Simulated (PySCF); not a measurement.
Trend along group 13: MAt molecules

PBE0 with double-zeta basis sets in PySCF, for the lowest determinant that a PBE0 search found; no spin–orbit coupling. De refers to high-spin ground-configuration atoms. A positive dipole means M(−)At(+).

```csv
M,basis,state (unpaired electrons),Re (Å),ωe (cm⁻¹),De (eV),μ (D)
B,def2-SVP,singlet (closed shell),2.232,549,3.44,1.51
Al,def2-SVP,singlet (closed shell),2.644,293,3.64,-1.63
Ga,def2-SVP,singlet (closed shell),2.678,197,3.55,-2.27
In,def2-SVP,singlet (closed shell),2.873,153,3.41,-3.39
Tl,def2-SVP,singlet (closed shell),2.944,126,3.35,-4.35
```

Problem. By what factor does the well depth vary along the series?

Solution. At PBE0 it runs from 3.35 eV (TlAt) to 3.64 eV (AlAt), a factor of 1.09.

Down a group the atoms grow and get heavier, so bonds lengthen and wavenumbers fall; this series shows no clear exception.

These are scalar-relativistic numbers at best; spin–orbit coupling would shift them, the dissociation energy most.
